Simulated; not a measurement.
Spin polarisation of the 6d2 shell in Db3+. Start: [Rn] 5f14 6d(up 1, down 1); electrons of 6d are moved from spin down to spin up, other shells keep equal spins. Calculated with a radial shooting solver on a logarithmic mesh with Libxc functionals: scalar-relativistic Kohn-Sham, PBE, spin-polarised, spherical densities, finite nucleus; Fermi nuclear charge, rms radius of each element as measured or else 0.836 A^(1/3) + 0.57 fm.

| moment (Bohr magnetons) | E - E(0) (eV) | e(6d up) (eV) | e(6d down) (eV) | 5f down minus up (eV) |
|---|---|---|---|---|
| 0 | 0.000 | -27.332 | -27.332 | 0.000 |
| 0.5 | -0.047 | -27.515 | -27.139 | 0.065 |
| 1 | -0.188 | -27.689 | -26.935 | 0.130 |
| 1.5 | -0.424 | -27.852 | -26.716 | 0.195 |
| 2 | -0.758 | -28.006 | -26.448 | 0.261 |

At moment 2 the spin-polarisation energy is -0.758 eV and the 6d exchange splitting 1.557 eV, that is 0.779 eV per Bohr magneton; E = -I m^2/4 would give I = 0.758 eV.

Cost: 5 timed runs behind this took 0.34 to 0.35 s of wall time each (median 0.35 s), on one thread (processor not recorded).
